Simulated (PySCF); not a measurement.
This PySCF input asks for the NMR shieldings of SMILES [CH3][GeH2][Cl], CH₅ClGe; the geometry comes from GFN2-xTB.

```python
import basis_set_exchange as bse
import numpy as np
from pyscf import gto, dft
from pyscf.prop import nmr

atoms = """
C     1.065424    0.155893    0.021369
Ge   -0.857167   -0.264329   -0.088371
Cl   -1.943536    1.348241    0.708414
H     1.353141    0.327916    1.056126
H     1.670276   -0.654709   -0.374036
H     1.284907    1.058512   -0.544565
H    -1.232778   -1.495014    0.705752
H    -1.331210   -0.467097   -1.509255
"""
names = dict.fromkeys(["C", "Ge", "Cl", "H"], "pcSseg-1")
basis = {el: gto.basis.parse(bse.get_basis(n, elements=[el], fmt="nwchem")) for el, n in names.items()}
mol = gto.M(atom=atoms, basis=basis, charge=0, verbose=0)
mf = dft.RKS(mol, xc="PBE0")
mf.grids.level = 2
mf.grids.alignment = dft.numint.BLKSIZE   # the property module wants whole blocks of grid points
mf.conv_tol = 1e-9
mf.kernel()

calc = nmr.RKS(mf)   # GIAO
C = mf.mo_coeff
Co = C[:, mf.mo_occ > 0]
resp = mf.gen_response(singlet=True, hermi=2)
def vind(x):   # induced exchange potential for any number of trial vectors
    d = np.einsum("pi,xij,qj->xpq", C, 2 * x.reshape(-1, C.shape[1], Co.shape[1]), Co, optimize=True)
    return np.einsum("xpq,pi,qj->xij", resp(d - d.transpose(0, 2, 1)), C, Co, optimize=True).ravel()
mo1, _ = nmr.rhf.solve_mo1(calc, with_cphf=vind)
sigma = calc.kernel(mo1)
for i, s in enumerate(sigma):   # ppm
    print("%2d %-2s %9.2f" % (i, mol.atom_pure_symbol(i), np.trace(s) / 3))
```

Question: Give the expected output.

Answer: 
```
 0 C     184.44
 1 Ge   1355.13
 2 Cl   1041.26
 3 H      30.83
 4 H      31.34
 5 H      30.82
 6 H      26.46
 7 H      26.47
```

These numbers come from an equivalent density-fitted implementation of the same equations, which agrees with the script to about 0.01 ppm for H and up to a few tenths of a ppm for heavy atoms, so last digits may differ.

Relativistic effects, spin–orbit coupling among them, are left out; they matter for Ge and for the light atoms bonded to it.

Size and cost of the density-fitted run: 107 basis functions, 6.5 s wall time on 1 thread of an Arm Neoverse V1, shared host; peak memory 0.55 GiB.
